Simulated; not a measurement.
Ir I, configuration [Xe] 4f14 5d7 6s1.5 6p0.5 (fractional occupations, a model configuration). All-electron calculation, non-relativistic Kohn-Sham, LDA (Slater exchange, Perdew-Wang correlation), spin-polarised, spherical densities, point nucleus; open shells are filled with parallel spins first (spin-orbit coupling, left out, can overturn this in heavy ions); relativity is left out, which matters for an element this heavy. Program: a radial shooting solver on a logarithmic mesh with Libxc functionals.

Local quantities along the radius. ELF = 1/(1 + alpha^2) is the electron localisation function; alpha = (tau - tau_W)/tau_unif compares the Pauli kinetic energy density with that of the uniform gas (summed over spins); s = |grad rho|/(2 (3 pi^2)^(1/3) rho^(4/3)) is the reduced gradient; 4 pi r^2 rho is in e/bohr.

r (bohr),ELF,alpha,s,4 pi r^2 rho
0.002013,0.999,0.02921,0.4001,12.21
0.002362,0.999,0.03141,0.4072,15.93
0.002772,0.999,0.03421,0.4156,20.60
0.003253,0.999,0.03781,0.4256,26.35
0.003817,0.998,0.04254,0.4375,33.27
0.00448,0.998,0.04885,0.4518,41.40
0.005257,0.997,0.05746,0.4688,50.63
0.006219,0.995,0.07022,0.4903,61.19
0.007298,0.992,0.08787,0.5148,71.54
0.008564,0.987,0.1141,0.5437,81.43
0.01005,0.977,0.1544,0.5772,89.88
0.01179,0.955,0.2182,0.6143,95.93
0.01384,0.906,0.3214,0.6519,98.81
0.01624,0.807,0.4884,0.6822,98.37
0.01906,0.643,0.7445,0.6893,95.41
0.02237,0.463,1.077,0.6499,91.89
0.02646,0.346,1.374,0.5429,90.59
0.03105,0.338,1.400,0.4066,94.38
0.03644,0.425,1.163,0.3024,104.1
0.04276,0.567,0.8735,0.2697,118.0
0.05018,0.681,0.6837,0.2980,131.2
0.05888,0.718,0.6271,0.3588,137.8
0.0691,0.664,0.7117,0.4229,134.5
0.08109,0.524,0.9528,0.4509,124.0
0.09516,0.392,1.245,0.3964,114.3
0.1126,0.391,1.249,0.2776,113.7
0.1321,0.525,0.9513,0.2253,121.8
0.155,0.666,0.7089,0.2734,128.0
0.1819,0.694,0.6642,0.3791,120.4
0.2135,0.558,0.8897,0.4794,99.08
0.2505,0.334,1.413,0.4490,78.00
0.294,0.307,1.502,0.2482,71.52
0.345,0.510,0.9794,0.1606,78.47
0.4049,0.690,0.6699,0.2385,83.71
0.4789,0.718,0.6275,0.3829,74.49
0.562,0.608,0.8037,0.5324,54.69
0.6595,0.397,1.232,0.6247,35.55
0.774,0.286,1.580,0.5489,24.21
0.9083,0.392,1.244,0.4184,19.58
1.066,0.597,0.8210,0.4278,17.05
1.251,0.673,0.6972,0.5392,13.79
1.468,0.609,0.8010,0.6860,9.864
1.723,0.465,1.073,0.8296,6.391
2.038,0.327,1.435,0.9407,3.873
2.391,0.271,1.640,1.005,2.434
2.806,0.282,1.595,1.080,1.569
3.293,0.331,1.423,1.224,1.009
3.864,0.373,1.297,1.478,0.6198
4.535,0.361,1.330,1.881,0.3516
5.322,0.273,1.632,2.497,0.1798
6.245,0.149,2.385,3.447,0.08166
7.329,0.061,3.932,4.956,0.03255
8.669,0.019,7.226,7.646,0.01061
10.17,0.005,14.05,12.31,0.003077
11.94,0.001,30.98,21.38,0.0007296
14.01,0.000,81.33,40.60,0.0001356

On this mesh the ELF has minima near r = 0.031, 0.11, 0.29, 0.77, 2.4 bohr, which separate the shells, and maxima near 0.059 (0.72), 0.18 (0.69), 0.48 (0.72), 1.3 (0.67), 3.9 (0.37).

Time and hardware: the calculation behind this took 0.24 s on one thread of Arm Neoverse V2. The host was shared, so the time is rough.
